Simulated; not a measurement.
Species: C2H9NSi2, charge 0, multiplicity 1. SMILES: [SiH3]N(C=C)[SiH3]
Geometry from a B3LYP-D3(BJ)/def2-TZVP optimisation:
```xyz
14

C      2.3752    -0.4160     0.2965
C      1.3715     0.4572     0.2010
N      0.0152     0.1590    -0.0027
Si    -0.4924    -1.5046    -0.1829
Si    -1.1722     1.4410    -0.0366
H      2.2390    -1.4880     0.2309
H      3.3830    -0.0592     0.4464
H      1.5875     1.5178     0.2798
H     -1.9598    -1.4491    -0.3660
H     -0.1655    -2.3026     1.0203
H      0.1460    -2.1338    -1.3606
H     -0.4342     2.7224     0.0108
H     -1.9823     1.3653    -1.2733
H     -2.0956     1.3571     1.1194
```

Computed values are from the program. Valence correlation only, unless marked. UHF or UKS for open shells. No spin-orbit coupling. No relativistic terms. CBS(X,Y): correlation extrapolated as X^-3; Hartree-Fock from the larger set.

Problem. What is the total energy at CCSD(T)/CBS(cc-pV(T+d)Z,cc-pV(Q+d)Z)?

Solution. -714.3693 Eh.

Problem. What is the dipole moment at CCSD(T)/aug-cc-pV(D+d)Z?

Solution. 0.33 D.

Problem. What is the T1 diagnostic at CCSD/cc-pV(Q+d)Z?

Solution. 0.012.

Problem. What is the atomisation energy De at CCSD(T)/CBS(cc-pV(T+d)Z,cc-pV(Q+d)Z)?

Solution. 4940.3 kJ/mol.
